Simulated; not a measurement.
Harmonic frequencies (cm⁻¹) at PBE0-D4/def2-TZVP from the program: 72, 112, 210, 536, 714, 736, 771, 939, 959, 964, 1052, 1170, 1223, 1290, 1448, 1530, 2217, 2248, 2263, 3026, 3111.

Each molecule was computed in one conformer, which needn't be the lowest.

Question: Which molecule is it?
A. `CO[SiH2]F`
B. `OC[SiH2]F`
C. `FCO[SiH3]`
D. `OC(F)[SiH3]`

Answer: C.

Wall times of runs on species here: PBE0-D4/def2-TZVP vibrational analysis (4 runs), 2 to 2.2 min each. They ran on 2 threads of Arm Neoverse V1 (where recorded). Some shared hosts; development build.
